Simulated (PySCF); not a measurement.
Species: CH11NSi3.
InChI=1S/CH11NSi3/c2-5-4-1-3/h1-2,4-5H2,3H3

Torsions of this conformer, `[NH2:1][SiH2:2][SiH2:3][CH2:4][SiH3:5]`: N1–Si2–Si3–C4 -49°, Si2–Si3–C4–Si5 -178°, H–N1–Si2–Si3 -168°, H–N1–Si2–Si3 54°.

The closed-shell ground state was solved at several levels (PySCF, density fitting, gas phase, non-relativistic). Geometry: PBE0-D3(BJ)/def2-SVP, one conformer, isolated molecule.

| level | basis functions | total energy (Eh) | HOMO (eV) | LUMO (eV) | gap (eV) | dipole (D) |
| --- | --- | --- | --- | --- | --- | --- |
| PBE0/pcSseg-1 | 161 | -967.4441 | -7.22 | -0.17 | 7.05 | 2.05 |
| wB97X-D/def2-SVPD | 200 | -967.6045 | -9.11 | 1.35 | 10.46 | 1.97 |

Problem. What might B97-2/pcSseg-2 (355 basis functions) give for the same quantities?

Solution. Total energy -968.0711 Eh, HOMO -7.04 eV, LUMO -0.45 eV, gap 6.59 eV, dipole 1.99 D.

Problem. Over all these levels, which gives the widest orbital gap and which the narrowest?

Solution. wB97X-D/def2-SVPD (range-separated hybrid) has the widest, 10.46 eV, and B97-2/pcSseg-2 (global hybrid, 21 % exact exchange) the narrowest, 6.59 eV. Functional and basis both differ between the two, so the spread mixes both effects.

Problem. How far do the dipole and the HOMO energy spread over the levels?

Solution. The dipole runs from 1.97 to 2.05 D (mean 2.00 D) and the HOMO from -9.11 to -7.04 eV.

The pairwise dispersion term of wB97X-D wasn't added to the energies; at a given geometry it leaves orbitals and properties as they are.

Wall times with 16 atoms in the input: PBE0/pcSseg-1 NMR shielding, 20 s; B97-2/pcSseg-2 NMR shielding, 62 s; TDDFT wB97X-D/def2-SVPD, 87 s. They ran on one thread of Intel Xeon Platinum 8375C. The times give a sense of scale, and aren't a controlled comparison. The hosts were shared with other jobs, which can slow a run.
